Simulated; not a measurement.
U2+, 90 electrons, occupied as [Hg] 5f4 6p5.5 6f0.5 (fractional occupations, a model configuration).

Method: Dirac Kohn-Sham, BLYP, spin-unpolarised, spherical densities, finite nucleus; open shells fill j = l - 1/2 first; Fermi nuclear charge, rms radius 5.8571 fm; computed with a radial shooting solver on a logarithmic mesh with Libxc functionals.

Energy parts (Ry):
part                        energy
total                  -56130.0845
kinetic                 68634.5884
electron-nucleus      -144669.7063
Hartree                 20863.9578
exchange-correlation     -958.9244

Orbitals (lengths in bohr, moments of r in powers of bohr; <r^-3> diverges for s and p1/2; r(max) is where P^2 peaks):
orbital  occ.  eigenvalue (Ry)    r(max)   <1/r>  <r^-3>  small-component weight
1s1/2       2        -8501.370  0.008131   122.4       -                1.27e-01
2s1/2       2        -1588.583   0.04857   30.96       -                3.00e-02
2p1/2       2        -1533.595   0.03464   30.95       -                3.02e-02
2p3/2       4        -1252.265   0.04357   22.79   35340                2.55e-02
3s1/2       2        -401.6013    0.1371   11.27       -                1.03e-02
3p1/2       2        -376.2105    0.1268   11.19       -                1.03e-02
3p3/2       4        -311.3967    0.1446   9.030    8764                8.89e-03
3d3/2       4        -270.5321    0.1112   8.934    1560                8.79e-03
3d5/2       6        -257.3756    0.1159   8.499    1200                8.44e-03
4s1/2       2        -102.9060    0.3051   4.831       -                3.73e-03
4p1/2       2        -91.39252    0.3009   4.725       -                3.64e-03
4p3/2       4        -74.49631    0.3354   3.982    2310                3.11e-03
4d3/2       4        -55.98303    0.3231   3.802   385.5                2.90e-03
4d5/2       6        -52.87451    0.3331   3.649   288.7                2.77e-03
4f5/2       6        -28.54372    0.2834   3.382   71.15                2.43e-03
4f7/2       8        -27.73417    0.2877   3.324   66.59                2.38e-03
5s1/2       2        -23.49331    0.6345   2.142       -                1.20e-03
5p1/2       2        -19.01530    0.6528   2.031       -                1.10e-03
5p3/2       4        -15.02432    0.7249   1.755   543.1                9.22e-04
5d3/2       4         -8.44715    0.7848   1.529   74.36                7.27e-04
5d5/2       6         -7.85864    0.8087   1.471   54.84                6.87e-04
6s1/2       2         -4.45408     1.359  0.8955       -                2.85e-04
6p1/2       2         -3.17627     1.486  0.7912       -                2.26e-04
6p3/2     3.5         -2.53756     1.683  0.6791   83.53                1.74e-04
5f5/2       4         -1.20502     1.069  0.9027   5.435                2.82e-04
5f7/2       0         -1.14708     1.091  0.8765   4.909                2.68e-04
6f5/2     0.5         -0.39169     5.899  0.1907  0.2381                1.74e-05
6f7/2       0         -0.38905     5.967  0.1902  0.2370                1.78e-05

The highest occupied level is 6f5/2 at -5.329 eV. The configuration is held as typed, so some empty levels lie below it. The electron density at the nucleus is 6.137e+06 e/bohr^3. The density falls to 0.001 e/bohr^3 at r = 3.89 bohr.

Cost: the calculation behind this took 0.25 s (wall time) on one thread (processor not recorded).
